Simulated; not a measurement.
Values are calculated unless marked as measured or tabulated.
All-electron atom: the lutetium ion Lu2+ in [Xe] 4f14 6s1.

Level of theory: Dirac Kohn-Sham, HCTH/407, spin-unpolarised, spherical densities, point nucleus (a radial shooting solver on a logarithmic mesh with Libxc functionals).

Energy parts (hartree):
| part | energy |
|---|---|
| total | -14589.0362 |
| kinetic | 16263.7044 |
| electron-nucleus | -36238.2565 |
| Hartree | 5696.2422 |
| exchange-correlation | -310.7263 |

Orbitals (lengths in bohr, moments of r in powers of bohr; <r^-3> diverges for s and p1/2; r(max) is where P^2 peaks):
orbital,occ.,eigenvalue (hartree),r(max),<r^2>,<r^-3>,small-component weight
1s1/2,2,-2321.314,0.01213,0.0005123,-,7.11e-02
2s1/2,2,-395.7825,0.06950,0.007860,-,1.60e-02
2p1/2,2,-377.8913,0.05192,0.005640,-,1.61e-02
2p3/2,4,-336.8233,0.05844,0.006848,14150,1.46e-02
3s1/2,2,-90.23540,0.1960,0.05156,-,5.22e-03
3p1/2,2,-82.31143,0.1838,0.04748,-,5.16e-03
3p3/2,4,-73.54250,0.1973,0.05418,3147,4.75e-03
3d3/2,4,-60.08836,0.1550,0.04227,541.2,4.64e-03
3d5/2,6,-58.16982,0.1587,0.04412,466.7,4.53e-03
4s1/2,2,-18.49242,0.4464,0.2579,-,1.70e-03
4p1/2,2,-15.26166,0.4472,0.2677,-,1.61e-03
4p3/2,4,-13.26367,0.4760,0.3048,716.9,1.45e-03
4d3/2,4,-7.94758,0.4753,0.3390,106.5,1.26e-03
4d5/2,6,-7.58204,0.4846,0.3535,90.02,1.22e-03
5s1/2,2,-2.89804,1.042,1.529,-,3.50e-04
5p1/2,2,-1.99635,1.130,1.915,-,2.80e-04
5p3/2,4,-1.73535,1.217,2.237,91.84,2.41e-04
4f5/2,6,-1.05958,0.4648,0.6506,14.51,7.85e-04
4f7/2,8,-1.00264,0.4702,0.6802,13.80,7.65e-04
6s1/2,1,-0.64260,2.747,10.75,-,5.37e-05
5d3/2,0,-0.63057,1.645,5.349,5.928,1.04e-04
5d5/2,0,-0.61090,1.690,5.663,4.885,9.80e-05
6p1/2,0,-0.47450,3.294,15.37,-,3.72e-05
6p3/2,0,-0.44593,3.539,17.14,10.38,3.38e-05

The highest occupied level is 6s1/2 at -17.486 eV. The density falls to 0.001 e/bohr^3 at r = 4.06 bohr. Summed over all electrons, <r^2> = 42.59 bohr^2, which gives a Langevin (diamagnetic) susceptibility term of -33.7 x 10^-6 cm^3/mol. For comparison, the ionisation energy in NIST's Atomic Spectra Database is 20.959 eV (measured). In exact Kohn-Sham theory the highest level is minus the ionisation energy, but local and semilocal functionals leave it too shallow, through self-interaction and a potential that decays too fast; potentials with the right tail come closer.

Beside tabulated values, note that spin-unpolarised runs miss the spin-polarisation part of the exchange energy of open shells.

The run behind this took 0.3 s of wall time on one thread (processor not recorded).
